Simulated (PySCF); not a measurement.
**Static response to an electric field**

Compound: 1,2,3-tricyanobenzene, C9H3N3.
Cartesian coordinates in Å at the PBE0-D3(BJ)/def2-SVP level; atoms count from 1:
```
atom  x, y, z in Å
N1    -0.0283    3.7483   -0.1542
C2    -0.1512    2.5987   -0.0837
C3    -0.3368    1.1824    0.0059
C4    -1.6150    0.6695    0.2567
C5    -1.8136   -0.7040    0.3453
C6    -0.7445   -1.5790    0.1863
C7     0.5409   -1.0838   -0.0641
C8     1.6296   -1.9996   -0.2213
N9     2.4916   -2.7644   -0.3387
C10    0.7567    0.3068   -0.1577
C11    2.0650    0.8211   -0.4153
N12    3.1254    1.2372   -0.6256
H13   -2.4482    1.3627    0.3813
H14   -2.8129   -1.0970    0.5410
H15   -0.8918   -2.6578    0.2544
```

Level: CAM-B3LYP/def2-SVPD (PySCF), static field, nuclei fixed, core orbitals frozen in the response. The polarisability tensor in these axes (au):

```
x   138.00  -4.85 -13.66
y    -4.85 149.81  -2.72
z   -13.66  -2.72  63.58
```

Task: Give the principal values, the mean and the anisotropy Δα = √{½[(α1 − α2)² + (α2 − α3)² + (α1 − α3)²]}.

Result: Principal values 61.01, 138.78 and 151.60 au; mean 117.13 au = 17.36 Å³ = 19.31 × 10⁻⁴⁰ C²·m²/J; Δα = 84.91 au (72 % of the mean).

Task: What is the dipole moment, and where does it point?

Result: (-7.21, -2.83, 1.41) D, 7.88 D in size, pointing from the negative to the positive side. Measured along this direction, the outermost atoms are N12 at the negative end and H14 at the positive end.

Task: Give the eigenvalues of the traceless quadrupole moment Θ = ½Σq(3rr − r²1), origin at the centre of nuclear charge.

Result: -21.00, 9.11, 11.89 D·Å. The values depend on the origin, since the dipole doesn't vanish. The electronic extent ⟨r²⟩ about the same centre is 1878 bohr², a root-mean-square distance of 2.60 Å for the 78 electrons.

Task: Orientational against electronic polarisability at 250 K (dilute gas, rigid molecules)?

Result: In Gaussian units μ²/3kT = 599.07 Å³ against 17.36 Å³, a ratio of 34.51; the Debye molar polarisation (4π/3)N_A(α + μ²/3kT) is 1555.0 cm³/mol, leaving out the vibrational part.

Task: What would n − 1 = 2πNα be for an ideal gas of these molecules at 350 K and 1 atm, electronic part alone?

Result: N = p/kT = 2.0968 × 10¹⁹ cm⁻³, so n − 1 = 2π × N × 17.36 × 10⁻²⁴ cm³ = 2287 × 10⁻⁶ at long wavelengths.

Isolated species at its PBE0-D3(BJ)/def2-SVP geometry, gas phase.

Run time: the TDDFT CAM-B3LYP/def2-SVPD run behind this (15 atoms in its input) needed 29 s (wall time) on 2 threads of AMD EPYC 9R45, with a peak memory of 1.7 GiB. The host was shared with other jobs, which can slow a run.
